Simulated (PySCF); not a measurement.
Vertical excitation energies

Species: C3H8O3SSi.
SMILES: `CS(=O)(=O)/C=C\O[SiH3]`

Computed, not measured: TDDFT B3LYP/def2-SVPD, vertical, gas phase, core orbitals frozen in the response in PySCF 2.14.0, density-fitted response routines. Geometry: PBE0-D3(BJ)/def2-SVP, one conformer, isolated molecule. Torsions of this conformer, `[CH3:1][S:2](=[O:3])(=[O:4])/[CH:5]=[CH:6]\[O:7][SiH3:8]`: C1–S2–C5–C6 101°, C5–C6–O7–Si8 -8°.

Problem. Predict the UV-vis stick spectrum at this level.

Solution. 

| state | E (eV) | E (hartree) | f | \|μ\| (D) | main configurations (H = HOMO, L = LUMO) |
| --- | --- | --- | --- | --- | --- |
| S1 | 5.92 | 0.2176 | 0.048 | 1.46 | H-1→L (61%), H→L (35%) |
| S2 | 6.17 | 0.2269 | 0.165 | 2.65 | H→L (51%), H-1→L (24%), H-2→L (17%) |
| S3 | 6.26 | 0.2302 | 0.060 | 1.59 | H-2→L (80%), H-1→L (10%) |
| S4 | 6.36 | 0.2338 | 0.011 | 0.68 | H→L+1 (97%) |
| S5 | 6.80 | 0.2497 | 0.021 | 0.90 | H-3→L (60%), H-4→L (28%) |
| S6 | 6.87 | 0.2524 | 0.0009 | 0.19 | H-4→L (64%), H-3→L (33%) |
| S7 | 6.93 | 0.2548 | 0.014 | 0.74 | H→L+2 (88%), H→L+3 (10%) |
| S8 | 7.13 | 0.2620 | 0.0060 | 0.47 | H-5→L (62%), H-1→L+1 (22%), H-2→L+1 (9%) |
| S9 | 7.15 | 0.2627 | 0.020 | 0.86 | H-1→L+1 (41%), H-5→L (31%), H-2→L+1 (18%) |
| S10 | 7.22 | 0.2654 | 0.0066 | 0.49 | H-2→L+1 (63%), H-1→L+1 (31%) |

Triplets, Tamm–Dancoff:

```csv
state,E (eV),λ (nm),"main configurations (H = HOMO, L = LUMO)"
T1,4.14,299.3,H→L (94%)
T2,5.73,216.3,H-1→L (89%)
T3,6.08,203.8,H-2→L (91%)
T4,6.21,199.8,H→L+1 (94%)
```

The lowest singlet comes at 209 nm (571 kJ/mol) in the ultraviolet; it is of moderate strength; its leading configuration is HOMO-1→LUMO (61%). The strongest level in the table is S2 at 6.17 eV (201 nm, f = 0.165). Löwdin shares by element: HOMO carbon 55% or more, oxygen 26% or more (atoms not listed hold the other 19%); LUMO carbon 56% or more, oxygen 13% or more, sulfur 9% (atoms not listed hold the other 22%). The oscillator strengths of these states sum to 0.352; summed over the whole spectrum of an exact calculation they would give the number of electrons, 80 (Thomas–Reiche–Kuhn). The listed states span 1.30 eV, and the widest gap between neighbours is 0.43 eV (S4 to S5). Of the 10 states listed, 7 reach f = 0.01 and none stays under 0.0005. All these states lie below the vertical ionisation energy of 9.70 eV (ΔSCF). Only the lowest 10 singlets were computed, as vertical energies without vibronic structure.

The TDDFT B3LYP/def2-SVPD run behind this (16 atoms in its input) took 5.7 min on one thread of Arm Neoverse V2, with a peak memory of 1.2 GiB. The host was shared with other jobs, which can slow a run.
